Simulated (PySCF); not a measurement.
# Distorted geometries of Tl(CCH)3

Tl(CCH)3 (singlet). PySCF 2.14.0, RKS PBE, Tl def2-SVP with ECP60, C def2-SVP, H def2-SVP; non-relativistic Hamiltonian with scalar-relativistic core potentials where named; density fitting; no spin-orbit coupling. Relaxed geometry:

```xyz
10

Tl    0.7337    0.0000    0.0000
C    -0.3226    0.0000    1.8513
C    -0.9192    0.0000    2.9265
H    -1.4406    0.0000    3.8759
C    -0.3226    0.0000   -1.8513
C    -0.9192    0.0000   -2.9265
H    -1.4406    0.0000   -3.8759
C     2.8660    0.0000    0.0000
C     4.0957    0.0000    0.0000
H     5.1788    0.0000    0.0000
```

Order these distorted geometries by energy above the relaxed one, lowest first.
A.
```xyz
10

Tl    0.8066    0.0756    0.0469
C    -0.3463    0.0848    2.0408
C    -0.9489   -0.0572    2.9377
H    -1.3054   -0.0732    3.8331
C    -0.3424   -0.0601   -2.0498
C    -0.9254   -0.0211   -2.9042
H    -1.4677    0.1013   -4.1082
C     2.8334   -0.0518   -0.0314
C     4.0512   -0.1016    0.1435
H     5.1542    0.1033    0.0917
```
B.
```xyz
10

Tl    0.7069    0.0036   -0.0206
C    -0.3132   -0.0038    1.8309
C    -0.9141    0.0230    2.8976
H    -1.4284    0.0109    3.8945
C    -0.3528    0.0012   -1.8298
C    -0.9270    0.0011   -2.9092
H    -1.4365   -0.0033   -3.8590
C     2.8378   -0.0476   -0.0318
C     4.1066    0.0119    0.0519
H     5.2299    0.0030   -0.0244
```
C.
```xyz
10

Tl    0.7632    0.1198   -0.0779
C    -0.2686   -0.0568    1.8580
C    -0.8588    0.0399    2.7999
H    -1.3902   -0.0491    3.9693
C    -0.3725   -0.0138   -1.8304
C    -1.0019   -0.0610   -2.8555
H    -1.3844    0.0625   -3.8708
C     2.8787   -0.0510   -0.0202
C     4.0143   -0.0252    0.0193
H     5.1296    0.0347    0.0083
```

B (0.17 eV), C (2.11 eV), A (5.83 eV).

Which forces (eV/Å) act in the one that lies 0.17 eV up?


```
Tl   0.26 -0.08  0.20
C    0.12  0.06 -0.24
C   -0.79 -0.08  1.68
H    0.57  0.05 -1.20
C    0.12  0.03  0.14
C   -0.23 -0.01 -0.41
H   -0.10  0.00 -0.17
C    3.59  0.26  0.33
C   -2.16 -0.28 -0.55
H   -1.38  0.05  0.22
```
Forces carry noise of the integration grid, about 0.01 to 0.03 eV/Å.

Run times: 4 timed runs behind this (inputs of 10 atoms) took 5.3 to 84 s of wall time each, on 2 threads of Arm Neoverse V2. The hosts were shared with other jobs.
